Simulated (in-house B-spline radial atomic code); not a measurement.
## Lr5+: [Ne] 3s2 (3p1/2)1 (3p3/2)4 3d10 4s2 4p6 4d10 4f14 5s2 5p6 5d10 5f13 6s2 6p6 (with a hole in an inner shell)

Computed with a B-spline radial code for spherical atoms: Dirac-Hartree-Fock, average of the jj configuration, Fermi nucleus of rms radius 5.94651 fm.

Effective charges: Z_r = [3n² - l(l+1)]/(2<r>) from the radius, Z_e = n√(-2ε) from the energy, and Slater's rules. Values are occupation-weighted means over j. An effective charge above Z reflects the relativistic contraction of the inner shells.

| shell | electrons | ε (eV) | <r> (bohr) | Z_r | Z_e | Slater |
| --- | --- | --- | --- | --- | --- | --- |
| 1s | 2 | -154470 | 0.01143 | 131.24 | 106.55 | 102.70 |
| 2s | 2 | -30552 | 0.04699 | 127.69 | 94.77 | 98.85 |
| 2p | 6 | -25014 | 0.04523 | 110.54 | 85.75 | 98.85 |
| 3s | 2 | -8165.8 | 0.123 | 109.79 | 73.50 | 92.10 |
| 3p | 5 | -6415.9 | 0.1314 | 95.13 | 65.15 | 92.10 |
| 3d | 10 | -5216.2 | 0.1197 | 87.75 | 58.74 | 82.85 |
| 4s | 2 | -2327.7 | 0.2639 | 90.95 | 52.32 | 76.10 |
| 4p | 6 | -1807.6 | 0.2857 | 80.51 | 46.11 | 76.10 |
| 4d | 10 | -1275.6 | 0.2974 | 70.62 | 38.73 | 64.85 |
| 4f | 14 | -794.6 | 0.2849 | 63.18 | 30.57 | 53.45 |
| 5s | 2 | -614.84 | 0.5345 | 70.16 | 33.61 | 46.35 |
| 5p | 6 | -441.19 | 0.6003 | 60.80 | 28.47 | 46.35 |
| 5d | 10 | -252.81 | 0.6929 | 49.79 | 21.55 | 32.85 |
| 6s | 2 | -145.11 | 1.15 | 46.97 | 19.59 | 15.20 |
| 6p | 6 | -97.091 | 1.382 | 38.36 | 16.03 | 15.20 |
| 5f | 13 | -86.54 | 0.8962 | 35.15 | 12.61 | 21.80 |

The least bound orbital is 5f7/2 at -85.22 eV, while the most diffuse is 6p3/2 (<r> = 1.452 bohr against 0.9053 bohr): energy order and size order differ. The part-filled 3p shell lies below the filled 6p shell in orbital energy.

For the 1s electron the small component carries 16.7 % of the norm, the zero-frequency Breit interaction raises the level by 756.7 eV, self-energy by 565.3 eV, and vacuum polarisation lowers it by 169.2 eV.

The run behind this took 1.4 s of wall time on one thread (processor not recorded).
